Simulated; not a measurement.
The inner images of a band of C₂H₃FSi (7 atoms, charge 0, multiplicity 1) are given out of order.

Theory: RKS CAM-B3LYP-D4/def2-SVP.

Initial state:

```xyz
7
Properties=species:S:1:pos:R:3
F -1.893 -1.201 0.042
Si -0.750 -0.175 -0.474
C 0.326 0.692 0.661
C 0.957 -0.324 0.036
H -1.235 0.322 -1.772
H 0.627 1.421 1.417
H 1.967 -0.736 0.090
```

Final state:

```xyz
7
Properties=species:S:1:pos:R:3
F -1.167 -2.500 -0.190
Si -1.348 -0.929 -0.617
C 0.405 1.102 0.022
C 0.206 -0.216 0.161
H -0.313 1.729 -0.524
H 1.274 1.627 0.435
H 0.943 -0.813 0.714
```

**Question.** Put them in order from the first end to the last, with their energies above the first end.
A.
```xyz
7
Properties=species:S:1:pos:R:3
F -1.662 -1.785 0.157
Si -0.898 -0.963 -1.033
C 0.294 0.936 0.122
C 0.600 -0.350 -0.070
H -0.568 1.369 -0.419
H 0.788 1.626 0.813
H 1.446 -0.833 0.431
```
B.
```xyz
7
Properties=species:S:1:pos:R:3
F -1.454 -2.234 0.085
Si -1.121 -0.957 -0.881
C 0.363 1.051 0.066
C 0.402 -0.286 -0.010
H -0.409 1.617 -0.475
H 1.047 1.651 0.675
H 1.172 -0.842 0.539
```
C.
```xyz
7
Properties=species:S:1:pos:R:3
F -1.808 -1.331 0.016
Si -0.678 -0.324 -0.560
C 0.347 0.683 0.537
C 0.996 -0.387 0.074
H -1.235 0.714 -1.398
H 0.446 1.581 1.142
H 1.931 -0.935 0.190
```
D.
```xyz
7
Properties=species:S:1:pos:R:3
F -1.727 -1.380 0.147
Si -0.780 -0.763 -1.045
C 0.256 0.793 0.212
C 0.804 -0.382 -0.066
H -0.708 1.027 -0.447
H 0.443 1.598 0.933
H 1.713 -0.893 0.265
```
E.
```xyz
7
Properties=species:S:1:pos:R:3
F -1.759 -1.290 0.119
Si -0.694 -0.568 -0.900
C 0.434 0.721 0.442
C 0.978 -0.354 0.076
H -1.072 0.893 -0.917
H 0.298 1.637 1.001
H 1.815 -1.039 0.179
```

**Answer.** C (+0.67 eV), E (+1.61 eV), D (+0.62 eV), A (+0.16 eV), B (-0.04 eV).

The run took 67 s on 2 threads of AMD EPYC 7B13 (Zen 3) (shared host), peak memory 0.22 GiB.
